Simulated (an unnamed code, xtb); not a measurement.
One start, two levels: C2H9ClSi2 (intended: SMILES C[SiH2][SiH2]CCl), torsions set: C1-Si2-Si3-C4 = 180 deg, Si2-Si3-C4-Cl5 = -60 deg, H6-C1-Si2-Si3 = 60 deg.

```xyz
14

C     -0.9250     2.3001     0.0370
Si    -0.2268     0.7422     0.7902
Si     0.1429    -0.7568    -0.8238
C      0.8425    -2.3239    -0.0870
Cl     2.3766    -1.9666     0.7391
H     -1.8791     2.0659    -0.4780
H     -1.1096     3.0463     0.8370
H     -0.2007     2.7131    -0.6946
H     -1.1865     0.1910     1.7580
H      1.0396     1.0489     1.4710
H     -1.1191    -1.0567    -1.5160
H      1.1063    -0.1990    -1.7840
H      0.1199    -2.7396     0.6446
H      1.0188    -3.0650    -0.8934
```
Charge 0, spin multiplicity 1.

With GFN2-xTB (xtb 6.7.1) the first stationary point (very flat minimum (lowest mode 19 cm⁻¹; its symmetry is not resolved)) lies 24.57 kJ/mol below the start; the intended bonds are there; point group C1.

### Question
What does PBE0/def2-TZVP, restricted in the unnamed code give from the same start?

### Answer
The same connectivity: the first stationary point (minimum) lies 16.50 kJ/mol below the start; the intended bonds are there; point group C1.
Distances (Å): C1–Si2 1.878, C1–H6 1.092, C1–H7 1.092, C1–H8 1.092, Si2–Si3 2.346, Si2–H9 1.492, Si2–H10 1.488, Si3–C4 1.893, Si3–H11 1.494, Si3–H12 1.489, C4–Cl5 1.787, C4–H13 1.090, C4–H14 1.090; angles (°): Si2–C1–H6 111.0, Si2–C1–H7 110.4, Si2–C1–H8 110.9, H6–C1–H7 108.2, H6–C1–H8 108.1, H7–C1–H8 108.0, C1–Si2–Si3 111.0, C1–Si2–H9 110.0, C1–Si2–H10 110.2, Si3–Si2–H9 107.9, Si3–Si2–H10 109.8, H9–Si2–H10 107.7, Si2–Si3–C4 112.2, Si2–Si3–H11 109.9 (the first ones only). PBE0: Another start of this set ends 1.75 kJ/mol lower at this level (same bonds; that end against this one: another conformation, C–Si–Si–C torsions 73° against 171°; C1). Bonds are judged by distance (1.2 times the sum of covalent radii, 1.32 for bridging hydrogen, 1.5 where pieces are held stiffly; atoms across a flat four-ring of two O, N, S or halogen bridges, and doubly bridged s-block atoms, are not joined).
